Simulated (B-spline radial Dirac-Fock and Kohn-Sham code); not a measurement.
# Core and valence levels of Db⁹⁹⁺

System: the Db⁹⁹⁺ ion, configuration [He] 2s2 2p2 (predicted ground configuration); nuclear rms radius 5.9599 fm (A = 268).

The computed values come from a radial atomic solver: ΔSCF Dirac-Fock with Breit, self-energy and vacuum polarisation, finite nucleus, configuration average. Correlation energy is missing from these numbers. Energies are counted from the vacuum level.

All terms are in eV, carry their sign (relaxation lowers the binding energy) and add up to the binding energy; ⟨r⟩ is the mean radius of the orbital in the initial state.

```
subshell  −ε (Koopmans)  relaxation    Gaunt  retardation  self-energy  vacuum polarisation  binding energy  ⟨r⟩ (bohr)
       K       176272.9      -17.07  -660.57        28.28      -607.91               188.23        175203.9       0.011
      L1        44543.7       -1.64   -86.75         7.02      -116.85                35.71         44381.2       0.044
    L2,3        38683.8       -1.62   -94.25        22.09       -16.64                 2.29         38595.7       0.046
```

For the deepest level, K (1s), the Breit terms make up -0.361 % of the binding energy, QED -0.240 % and orbital relaxation -0.010 %.

Going to the tabulated ground configuration of the next ion removes an electron from L2,3 (2p), computed at 38595.7 eV. NIST lists 43800 ± 500 eV as the ionisation energy of this species (theoretical), +5204.33 eV from the computed value. Where a p, d or f shell is open in either ion the computed value averages over both j values and all terms, while the table refers to the lowest levels; that difference holds spin-orbit splitting (largest in heavy or highly charged ions), term energies where several electrons share open shells, and correlation, and it can reach 10 % or more.
